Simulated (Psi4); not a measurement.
C$_{2}$H$_{2}$Cl (SMILES [CH]=CCl), doublet (typed; the unrestricted solution is spin-contaminated), geometry from GFN2-xTB, with bond 5-2 at 2.2 times its length.

Input for Psi4:
```
memory 2 GB

molecule {
0 2
  C    -0.15812136    0.84949158    0.00022359
  C     0.97259348    1.42818972    0.01535444
  Cl   -0.33990486   -0.95740851   -0.00651845
  H    -1.13412407    1.30084788   -0.01044600
  H     3.28937045    1.16599225    0.04271602
}

set basis pcseg-1
set reference uhf
set stability_analysis follow
set scf_type pk

energy('scf')
print_variables()
```

Question: What does this run give for the total energy, number of basis functions, <S^2>, dipole moment, nuclear repulsion energy?

Answer: 
```json
{
 "total_energy": "-536.107033 Ha",
 "number_of_basis_functions": "56",
 "<S^2>": "1.086",
 "dipole_moment": "1.61 D",
 "nuclear_repulsion_energy": "77.2942 Eh"
}
```

These values belong to the state on which the SCF converged, which isn't shown to be the lowest.
